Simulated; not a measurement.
Β-hydrogen elimination

Start structure (CH4F2OSi, singlet), relaxed at PBE0-D4/def2-TZVP:

Si1  (-1.204, 0.486, 0.275)
O2  (0.342, 0.651, -0.134)
C3  (1.305, -0.371, -0.309)
H4  (1.449, -0.936, 0.616)
F5  (-1.973, -0.428, -0.767)
F6  (-1.348, -0.253, 1.670)
H7  (-1.824, 1.809, 0.339)
H8  (2.248, 0.101, -0.585)
H9  (1.006, -1.058, -1.105)
(Å)

The step: CH₄F₂OSi ([CH3][O][SiH]([F])[F]) → SiH₂F₂ ([F][SiH2][F]) + CH₂O ([CH2][O]); bonds formed: Si1–H4; bonds broken: Si1–O2, C3–H4. Computed with an electronic-structure code (basis: def2-TZVPP and def2-QZVPP); correlated methods freeze the cores. Extrapolation: Hartree–Fock as exp(−7.88 √X), correlation as X^−2.97. Energies below are by CCSD(T) at an estimated basis limit (MP2 extrapolated from triple and quadruple zeta, plus CCSD(T) − MP2 in triple zeta).

What are the electronic barrier and the energy of the step, from the start structure to the end structure? (An estimate is asked for; the value comes from the calculation.)

By the calculation: Barrier 340.7 kJ/mol; step energy 210.1 kJ/mol (uphill); reverse barrier, their difference, 130.6 kJ/mol. Barrier and step energy count from the start structure, the reverse barrier from the end structure.

The saddle point: One imaginary mode of 472i cm⁻¹.
```
  pair  start (Å)  saddle (Å)  end (Å)
Si1–H4       3.03        1.58     1.47
Si1–O2       1.61        2.04     2.72
 C3–H4       1.09        1.57     3.56
```

Zero-point energy (harmonic, PBE0-D4): ZPE is 151.9 kJ/mol at the start and 138.5 kJ/mol at the saddle, so the barrier goes from 340.7 to 327.3 kJ/mol.

The T1 diagnostic stays at or below 0.017.

Labels in which every atom is bracketed show which atoms are joined, not bond orders.

For scale, one of the runs: CCSD(T)/def2-TZVPP, 222 basis functions, launched by `dft run in.yaml --threads 4 --pin off --events-out ev --progress --plain --max-ram 9574MiB`. Time: 2.1 min of wall clock on 4 CPU threads of an Arm Neoverse V1; the host was shared. Peak host memory: 3.7 GiB.
